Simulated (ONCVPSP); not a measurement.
**Pseudopotential generation for U (Z = 92): ONCV, LDA (Perdew-Wang 92), fully relativistic.**

| Property | Result |
| --- | --- |
| Element | U |
| Generator | ONCVPSP 4.0.1 |
| Type | optimised norm-conserving Vanderbilt (ONCV) |
| Functional | LDA (Perdew-Wang 92) |
| Relativity | fully relativistic |
| Frozen core | [Xe] 4f14 5d10 |
| Valence charge | 14 |
| Reference configuration | 5f3 6s2 6p6 6d1 7s2 |
| Partial waves | 6s+7s: rc 2.48 bohr, ncon 5, nbas 10, qcut 4.5 1/bohr, 2 projectors; 6p: rc 3.06 bohr, ncon 3, nbas 7, qcut 4.6 1/bohr, 1 projector; 6d: rc 2.74 bohr, ncon 4, nbas 8, qcut 4.5 1/bohr, 2 projectors, debl 1.4 Ha; 5f: rc 1.78 bohr, ncon 3, nbas 7, qcut 11.6 1/bohr, 2 projectors, debl 1.5 Ha |
| Local potential | polynomial inside 1.66 bohr (lpopt 5, dvloc0 6 Ha) |
| Core correction | Teter function, fcfact 3, rcfact 1.2 |

Open shells are filled in proportion to 2j + 1.

All-electron outer shells of the reference configuration (LDA (PZ), scalar-relativistic, ld1.x):

```tsv
shell	level (eV)	outermost node (bohr)	outermost maximum (bohr)
5d	-99.00	0.43	0.80
6s	-48.09	0.78	1.35
6p	-23.37	0.89	1.61
7s	-4.40	1.75	3.46
5f	-3.48	0.44	1.07
6d	-2.47	1.07	2.41
```

What the tests gave:

```json
{
  "Cutoffs needed": "42 Ha and 48 Ha (the cutoffs (Ha) at which the residual kinetic energy of the hardest occupied pseudo-wave falls to 1 and 0.1 mHa per electron)",
  "Ghost test": "no bound ghost flagged; no localised positive-energy state flagged",
  "Configuration tests": "1 of 4 tests not solved or not reliable",
  "rms error of d²Exc/dni dnj": "7.50 mHa without and 4.94 mHa with the model core"
}
```

Generation and tests took about 11 s on one core of a shared server CPU.
